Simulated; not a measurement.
Gas-phase electronic energies from the program, PBE0-D4/def2-TZVP geometries. CCSD(T)/CBS adds triple-zeta CCSD(T) − MP2 to the extrapolated MP2 energy (def2 sets, frozen cores). This one scheme is used for every species. Functionals use def2-TZVPP. B3LYP here is the variant with VWN-RPA as its local correlation; programs differ in this. For Ge outer-core shells are correlated without core-valence functions, which leaves a few kJ/mol of doubt a bond. Scalar relativity is left out up to krypton. Each species was taken in one conformer, which may not be the lowest.

`N[SiH](N)[GeH3]` + ethanol → `OC[CH2][GeH3]` + `N[SiH2]N`  (formal exchange of groups at a Ge–Si bond)

`N[SiH](N)[GeH3]`:

Cartesian coordinates in Å:
```
N 1.349 0.865 0.832
Si 0.266 0.426 -0.421
N 1.083 -0.668 -1.459
Ge -1.668 -0.419 0.704
H 1.011 1.188 1.722
H 2.260 1.237 0.616
H -0.172 1.513 -1.348
H 0.843 -0.708 -2.436
H 1.421 -1.553 -1.119
H -2.152 0.511 1.837
H -1.392 -1.796 1.342
H -2.848 -0.596 -0.271
```

`CCO`:

Cartesian coordinates in Å:
```
C -0.144 -0.604 0.669
C -0.248 0.545 -0.309
O 0.994 0.886 -0.890
H -1.112 -0.807 1.135
H 0.578 -0.375 1.456
H 0.179 -1.521 0.166
H -0.589 1.448 0.203
H -0.992 0.316 -1.086
H 1.336 0.112 -1.344
```

`OC[CH2][GeH3]`:

Cartesian coordinates in Å:
```
O 0.310 1.621 -1.690
C -0.230 0.507 -1.003
C 0.517 0.345 0.297
Ge -0.121 -1.168 1.366
H -0.162 1.729 -2.519
H -0.132 -0.405 -1.609
H -1.301 0.657 -0.805
H 0.421 1.255 0.895
H 1.582 0.200 0.096
H 0.041 -2.485 0.584
H 0.685 -1.265 2.672
H -1.611 -0.990 1.713
```

`N[SiH2]N`:

Cartesian coordinates in Å:
```
N 0.713 -1.197 -0.434
Si -0.503 -0.012 -0.225
N 0.105 1.215 0.801
H 1.617 -0.964 -0.811
H 0.467 -2.157 -0.605
H -1.671 -0.796 0.272
H -0.940 0.736 -1.441
H -0.223 2.163 0.714
H 0.434 1.011 1.730
```

```
             level  ΔE (kcal/mol)  difference from CCSD(T)/CBS
            PBE-D4            9.8                          3.7
           PBE0-D4            8.9                          2.8
           ωB97M-V            6.6                          0.5
               PBE            9.6                          3.5
            r2SCAN            8.4                          2.3
             B3LYP            7.8                          1.7
SCS-MP2/def2-TZVPP            4.5                         -1.6
CCSD(T)/def2-TZVPP            5.9                         -0.2
     HF/def2-QZVPP            4.9                         -1.2
      HF/CBS(def2)            4.9                         -1.2
       CCSD(T)/CBS            6.1                            0
```

Largest T1 diagnostic among the species: 0.011.

From PBE to PBE0 (25 % exact exchange), in def2-TZVPP and without D4, ΔE moves by −0.9 kcal/mol.

CCSD(T)/CBS has its own doubt, a few kJ/mol and more with outer-core shells, so smaller differences from it don't rank the levels.

Wall-clock times of runs on species here (9 to 12 atoms): PBE-D4/def2-TZVPP single point (4 runs), 2.1 to 2.8 s each on 2 to 4 threads; B97M-V/def2-TZVPP single point (2 runs), 5.5 to 7 s each on 2 threads; wB97M-V/def2-TZVPP single point (4 runs), 7 to 12 s each on 2 to 4 threads; PBE0-D4/def2-TZVP relaxation (4 runs), 14 to 84 s each on 2 to 4 threads; MP2/def2-QZVPP single point (3 runs), 15 to 30 s each on 2 to 4 threads; CCSD(T)/def2-TZVPP single point (4 runs), 3.8 s to 4.1 min each on 2 to 4 threads, plus one NVIDIA H100 GPU for one of the runs. They ran on various AMD EPYC and Arm Neoverse processors (where recorded). Some hosts and some GPUs were shared with other jobs. The program was a development build.
